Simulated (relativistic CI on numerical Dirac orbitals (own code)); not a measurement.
## Forbidden transitions in Md XCVII

Method of calculation: Dirac-Coulomb-Breit CI, separate exchange-only KLI orbitals for each configuration, a model potential for QED, unscaled Slater integrals (own radial code, finite nucleus).

Configurations in the expansion (outside the closed core 1s2): 2s2 2p, 2s 2p2, 2p3, 2s2 3s, 2s2 3p, 2s2 3d, 2p2 3s, 2p2 3p, 2p2 3d, 2s 2p 3s, 2s 2p 3p, 2s 2p 3d, 2s2 4s, 2s2 4p, 2s2 4d, 2s2 4f. Levels of other configurations are missing.

```
λ vac (nm)               Lower                   Upper  Type   A (s⁻¹)  E lower (eV)  E upper (eV)
   0.03877  2s2 2p 2P°_1/2 [1]     2s2 4f 2F°_5/2 [65]    E2  3.53e+13           0.0       31980.7
   0.04737   2s 2p2 4P_5/2 [9]     2p2 3d 2F_7/2 [128]    E2  6.33e+13       13454.2       39625.1
   0.04738   2s 2p2 4P_5/2 [9]     2p2 3d 4F_9/2 [127]    E2  9.97e+13       13454.2       39624.1
   0.04742  2s2 2p 2P°_3/2 [3]  2s 2p 3d 2F°_7/2 [100]    E2  6.65e+13        6546.0       32694.2
   0.04746  2s 2p2 2S_1/2 [10]     2p2 3d 2D_5/2 [132]    E2  9.83e+13       13628.5       39753.1
   0.04747   2s 2p2 4P_3/2 [4]     2p2 3d 4D_7/2 [103]    E2  9.01e+13        6885.7       33003.0
   0.04752   2s 2p2 2D_5/2 [5]     2p2 3d 2G_9/2 [104]    E2  9.92e+13        6926.9       33016.6
   0.04760  2s2 2p 2P°_3/2 [3]   2s 2p 3d 2D°_3/2 [95]    E2  1.15e+14        6546.0       32590.7
   0.04765  2s 2p2 2P_3/2 [11]     2p2 3d 2P_1/2 [129]    E2  9.43e+13       13629.8       39648.5
   0.04769  2s 2p2 2P_3/2 [11]     2p2 3d 2F_7/2 [128]    E2  3.65e+13       13629.8       39625.1
   0.04824   2s 2p2 4P_3/2 [4]      2p2 3d 4D_1/2 [94]    E2  8.60e+13        6885.7       32586.7
   0.04827   2s 2p2 4P_3/2 [4]      2p2 3d 4F_3/2 [90]    E2  6.84e+13        6885.7       32572.9
   0.04827   2s 2p2 4P_3/2 [4]      2p2 3d 4F_5/2 [88]    E2  3.72e+13        6885.7       32570.1
   0.04832   2s 2p2 2D_5/2 [5]      2p2 3d 2G_7/2 [92]    E2  3.78e+13        6926.9       32585.2
   0.04835   2s 2p2 2D_5/2 [5]      2p2 3d 4F_5/2 [88]    E2  2.68e+13        6926.9       32570.1
   0.04847   2s 2p2 4P_1/2 [2]      2p2 3d 2D_3/2 [42]    E2  9.48e+13         485.0       26064.1
   0.04851  2s2 2p 2P°_1/2 [1]   2s 2p 3d 2F°_5/2 [33]    E2  7.11e+13           0.0       25560.0
   0.04856   2s 2p2 2D_3/2 [6]      2p2 3d 2G_7/2 [92]    E2  5.00e+13        7052.2       32585.2
   0.04858  2s2 2p 2P°_3/2 [3]     2s2 4f 2F°_7/2 [69]    E2  4.16e+13        6546.0       32069.6
   0.04859   2s 2p2 2P_1/2 [7]      2p2 3d 4F_5/2 [88]    E2  2.70e+13        7054.8       32570.1
```

Terms are leading LS components. Brackets give the number of a level in order of energy, since labels repeat. The list gives strong lines, with weight on those to low levels. Levels whose partners in the same complex of configurations lie outside the list can be far off, and so can their lines. Rates are taken at the computed energies, electric ones in the length gauge.

At this charge energies of transitions that change n are usually good to better than 1 %, and those within a shell (Δn = 0) to a few per cent.

LS names give the leading component of a level, which can be under half, so a name can repeat, a term be missing and a line seem to break the LS rules.

Cost: the run behind this needed 0.55 s on one thread (processor not recorded).
